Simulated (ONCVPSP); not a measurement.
**Pseudopotential generation for H: ONCV, PBE, scalar-relativistic.**

hydrogen, optimised norm-conserving Vanderbilt (ONCV), made with ONCVPSP 4.0.1 (PBE, scalar-relativistic). Core none, reference 1s1. Waves: 1s: rc 1.25 bohr, ncon 3, nbas 6, qcut 4.6 1/bohr, 1 projector. Local part: polynomial inside 1.25 bohr (lpopt 3, dvloc0 6 Ha). Core correction: none.

Task: Does the generator finish with these settings?

Result: Yes, a potential is produced and its reference levels are reproduced.

Task: Estimate the cutoffs (Ha) at which the residual kinetic energy of the hardest occupied pseudo-wave falls to 1 and 0.1 mHa per electron.

Result: 11 Ha and 51 Ha.

Task: What does a ghost test show?

Result: No bound ghost flagged; no localised positive-energy state flagged.

Run time: the ONCVPSP run behind this needed 0.4 s of wall time on one thread (processor not recorded).
